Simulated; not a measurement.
A set of 12 reactions (ligand exchange), with CCSD(T)/CBS values in kJ/mol:

```
                                                                            reaction      ΔE
`N[SiH2][SiH2][SiH3]` + `C[CH2][AlH][OH]` → `C[CH2][AlH][O][SiH3]` + `N[SiH2][SiH3]`  -101.5
                           `O=[CH][SnH3]` + `C[SiH2]N` → `C[SiH2][NH][SnH3]` + `C=O`   -38.0
                          `[SiH3][AlH][SnH3]` + NH₃ → `[NH2][SnH3]` + `[AlH2][SiH3]`    63.3
                        `[F][GaH][Cl]` + `[SiH3][SeH]` → `[SiH3][Se][GaH][Cl]` + H–F   -32.3
                                     `[CH3][Ge][NH2]` + NH₃ → `[NH2][Ge][NH2]` + CH₄   -72.8
                  `CO[Si@H](O)C[Si@@H](Cl)OC` + NH₃ → `CO[SiH](N)Cl` + `CO[SiH](C)O`   -44.7
                             `C#C[SiH2]C#N` + `N[SiH3]` → `N#C[SiH2]N[SiH3]` + `C#C`   -32.0
                                         `OC#C[SeH]` + `OPO` → `OP(O)[SeH]` + `C#CO`   -71.1
                                `B[SiH](C)BF` + `N[SiH3]` → `FBN[SiH3]` + `B[SiH2]C`  -157.6
                                      `F[CH2][InH][F]` + HI → `F[CH2][InH][I]` + H–F   -88.5
                                 `CC[N](C)[InH][Cl]` + H–F → `[F][InH][Cl]` + `CCNC`   -36.4
                               `B[SiH](C)BF` + `C#C[SeH]` → `C#C[Se]BF` + `B[SiH2]C`   -95.8
```

Computed with an electronic-structure code on PBE0-D4/def2-TZVP structures; ΔE is electronic, products minus reactants. CCSD(T)/CBS adds triple-zeta CCSD(T) − MP2 to the extrapolated MP2 energy (def2 sets, frozen cores). This one scheme is used for every species. Functionals use def2-TZVPP. B3LYP here is the variant with VWN-RPA as its local correlation; programs differ in this. Elements past krypton have def2 core potentials. For Ga, Ge, I, In, Se, Sn outer-core shells are correlated without core-valence functions, which leaves a few kJ/mol of doubt a bond. Scalar relativity is left out up to krypton. Each species was taken in one conformer, which may not be the lowest.

**Question.** Give the mean, mean absolute and largest difference (level minus CCSD(T)/CBS, kJ/mol) for: PBE0-D4, ωB97X-V, B2PLYP, r2SCAN, PBE0, B3LYP, HF/def2-TZVPP, SCS-MP2/def2-TZVPP, CCSD(T)/def2-TZVPP, HF/def2-QZVPP, MP2/def2-QZVPP, SCS-MP2/def2-QZVPP, HF/CBS(def2), MP2/CBS(def2). (An estimate is asked.)

**Answer.** The program gave:
```csv
level,mean,mean absolute,largest
PBE0-D4,4.1,6.1,16.6
ωB97X-V,1.6,7.3,-21.2
B2PLYP,0.1,8.3,-19.0
r2SCAN,2.1,8.6,-22.8
PBE0,4.2,8.6,-21.5
B3LYP,1.7,11.3,-32.2
HF/def2-TZVPP,-8.6,15.4,-46.3
SCS-MP2/def2-TZVPP,-1.5,7.1,14.5
CCSD(T)/def2-TZVPP,1.9,2.9,10.8
HF/def2-QZVPP,-8.9,16.6,-48.1
MP2/def2-QZVPP,-2.5,4.6,-9.1
SCS-MP2/def2-QZVPP,-2.5,6.1,-13.2
HF/CBS(def2),-8.9,16.8,-48.3
MP2/CBS(def2),-3.2,4.9,-11.2
```

The largest T1 diagnostic in the set is 0.016, for `O=[CH][SnH3]` (customary mark 0.02).

CCSD(T)/CBS is a level of theory with its own doubt, and the functionals carry their triple-zeta basis error, so these figures describe this set and don't rank the functionals.

Wall times of runs on species here (2 to 20 atoms): PBE0-D4/def2-TZVPP single point (41 runs), 0.15 to 13 s each on 2 to 4 threads, plus one NVIDIA H100 GPU for 3 of the runs; CCSD(T)/def2-QZVPP single point (11 runs), 0.75 to 49 s each on 2 to 4 threads, plus one NVIDIA H100 GPU for 3 of the runs; PBE0-D4/def2-TZVP relaxation (41 runs), 0.76 s to 1.7 min each on 2 to 4 threads, plus one NVIDIA H100 GPU for 4 of the runs; PBE0-D4/def2-TZVP vibrational analysis (34 runs), 1.2 s to 3.3 min each on 2 to 4 threads, plus one NVIDIA H100 GPU for one of the runs. They ran on various AMD EPYC, Arm Neoverse and Intel Xeon processors (where recorded). Some hosts and some GPUs were shared, so the times are rough. The program was a development build.
